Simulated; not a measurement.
All-electron atom: the rhenium ion Re3+ in [Xe] 4f14 5d3.75 5f0.25 (fractional occupations, a model configuration). All-electron calculation, non-relativistic Kohn-Sham, TPSS, spin-unpolarised, spherical densities, point nucleus; meta-GGA in the generalised Kohn-Sham scheme; relativity is left out, which matters for an element this heavy. Program: a radial shooting solver on a logarithmic mesh with Libxc functionals.

X-ray form factor f0, the Fourier transform of the density (f0(0) = 72):

| sin(theta)/lambda (1/angstrom) | f0 (electrons) |
|---|---|
| 0.05 | 71.264 |
| 0.1 | 69.289 |
| 0.15 | 66.474 |
| 0.2 | 63.150 |
| 0.25 | 59.607 |
| 0.3 | 56.077 |
| 0.4 | 49.568 |
| 0.5 | 44.027 |
| 0.6 | 39.324 |
| 0.8 | 31.632 |
| 1 | 25.660 |
| 1.25 | 20.411 |
| 1.5 | 17.153 |
| 2 | 13.479 |

The run behind this took 0.18 s (wall time) on one thread (processor not recorded).
